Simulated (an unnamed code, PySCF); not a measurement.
This PySCF input computes a r2SCAN/def2-TZVPD energy:

```python
from pyscf import gto, scf, dft

mol = gto.M(
    atom='''
    O     0.70867921    1.19788688   -0.85888231
    Si   -0.00000000   -0.00000000   -0.00000000
    O    -1.03597834    0.72490860    1.03734971
    O    -0.67921799   -1.01192317   -1.09064772
    O     1.00651712   -0.91087231    0.91218032
    H     0.91158856    2.01234190   -0.39203975
    H    -1.32766227    0.21337867    1.79610446
    H    -1.07502722   -0.61543578   -1.87076563
    H     1.49110092   -1.61028478    0.46670092
    ''',
    basis='def2-tzvpd',
    charge=0,
    spin=0,
    verbose=4,
)

mf = dft.RKS(mol, xc='r2scan').density_fit(auxbasis='def2-universal-jkfit')
mf.grids.level = 4
mf.conv_tol = 1e-9
mf.max_cycle = 100
mf.max_memory = 1500
mf.kernel()
if not mf.converged:
    mf = mf.newton()
    mf.kernel(mf.make_rdm1())
mf.analyze()
```

Question: Write an input for the same energy in the unnamed code and say what it gives.

Answer: 
Unnamed-code input:
```yaml
crystal:
  periodic: [false, false, false]
  atoms:
    - {symbol: O, position_ang: [0.70867921, 1.19788688, -0.85888231]}
    - {symbol: Si, position_ang: [-0.00000000, -0.00000000, -0.00000000]}
    - {symbol: O, position_ang: [-1.03597834, 0.72490860, 1.03734971]}
    - {symbol: O, position_ang: [-0.67921799, -1.01192317, -1.09064772]}
    - {symbol: O, position_ang: [1.00651712, -0.91087231, 0.91218032]}
    - {symbol: H, position_ang: [0.91158856, 2.01234190, -0.39203975]}
    - {symbol: H, position_ang: [-1.32766227, 0.21337867, 1.79610446]}
    - {symbol: H, position_ang: [-1.07502722, -0.61543578, -1.87076563]}
    - {symbol: H, position_ang: [1.49110092, -1.61028478, 0.46670092]}
basis:
  gaussian:
    orbitals: def2-TZVPD
hamiltonian:
  xc: {name: r2SCAN}
output: {forces: true}
```
It gives -593.00264 Eh, and PySCF -593.00277 Eh, a difference of 0.13 mEh, from the treatment of integrals and grids.
